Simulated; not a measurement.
Consider the ligand exchange at the Si–S bond: `CO[SiH2]S[SiH](F)F` + `BN` → `BN[SiH](F)F` + `CO[SiH2]S`.

Program: an electronic-structure code. Geometries: PBE0-D4/def2-TZVP. ΔE: electronic, gas phase. CCSD(T)/CBS adds triple-zeta CCSD(T) − MP2 to the extrapolated MP2 energy (def2 sets, frozen cores). This one scheme is used for every species. Functionals use def2-TZVPP. Each species was taken in one conformer, which may not be the lowest.

`CO[SiH2]S[SiH](F)F`:

```xyz
13

C    -0.051    1.914   -0.390
O     0.411    0.628   -0.752
Si    1.516   -0.251    0.075
S     0.800   -2.266    0.141
Si   -1.246   -1.761    0.185
F    -1.536   -0.638    1.272
F    -2.019   -3.066    0.647
H    -0.048    2.052    0.695
H    -1.075    2.023   -0.752
H     0.570    2.686   -0.851
H     2.828   -0.310   -0.613
H     1.667    0.315    1.439
H    -1.817   -1.325   -1.095
```

`BN`:

Cartesian coordinates in Å:
```
B 0.364 0.079 0.572
N -0.374 -0.081 -0.589
H -0.206 0.091 1.625
H 1.552 0.202 0.493
H 0.038 -0.101 -1.506
H -1.374 -0.190 -0.596
```

`BN[SiH](F)F`:

Z-matrix (Å, degrees):
```
Si
N 1 1.714
F 1 1.585 2 109.8
F 1 1.585 2 110.1 3 -115.5
H 1 1.465 2 110.9 3 122.3
B 2 1.405 1 124.6 3 -124.5
H 2 1.012 1 118.0 3 55.7
H 6 1.195 2 119.7 1 -179.8
H 6 1.197 2 118.7 1 0.2
```

`CO[SiH2]S`:

Cartesian coordinates in Å:
```
C -0.552 0.372 -1.540
O -0.560 -0.354 -0.331
Si 0.662 -0.270 0.758
S 0.105 -1.268 2.543
H -1.539 0.282 -1.997
H -0.342 1.435 -1.372
H 0.192 -0.026 -2.239
H 0.976 1.162 1.010
H 1.877 -0.980 0.282
H -0.818 -0.353 2.886
```

CCSD(T)/CBS gives +0.08 eV.

Another level gave +0.01 eV. Which?
A. CCSD/def2-TZVPP
B. r2SCAN/def2-TZVPP
C. HF/def2-TZVPP
D. MP2/def2-TZVPP

A. CCSD/def2-TZVPP 0.01, r2SCAN 0.14, MP2/def2-TZVPP 0.09, HF/def2-TZVPP -0.11 eV.

Largest T1 diagnostic among the species: 0.012.

The D4 term adds +0.10 eV with B3LYP and +0.06 eV with PBE0; it sums over pairs of atoms, weighted by their polarisabilities, and B3LYP, whose exchange is more repulsive, gets the larger term. In def2-TZVPP, CCSD(T) changes the Hartree–Fock value by +0.16 eV (the triples alone add +0.04 eV) and MP2 changes it by +0.21 eV.

B3LYP here is the variant with VWN-RPA as its local correlation; programs differ in this.

CCSD(T)/CBS has its own doubt, a few kJ/mol and more with outer-core shells, so smaller differences from it don't rank the levels.

Wall times of runs on species here (6 to 13 atoms): PBE0-D4/def2-TZVPP single point (4 runs), 0.65 to 3.6 s each on 2 threads, plus one NVIDIA H100 GPU for one of the runs; CCSD(T)/def2-TZVPP single point (4 runs), 2 s to 2.1 min each on 2 threads, plus one NVIDIA H100 GPU for 2 of the runs; PBE0-D4/def2-TZVP relaxation (4 runs), 3.3 to 37 s each on 2 threads, plus one NVIDIA H100 GPU for 2 of the runs; PBE0-D4/def2-TZVP vibrational analysis (3 runs), 9 s to 2.2 min each on 2 threads, plus one NVIDIA H100 GPU for one of the runs. They ran on AMD EPYC 7R13 or Intel Xeon Platinum 8488C (where recorded). Some hosts and some GPUs were shared, so the times are rough. The program was a development build.
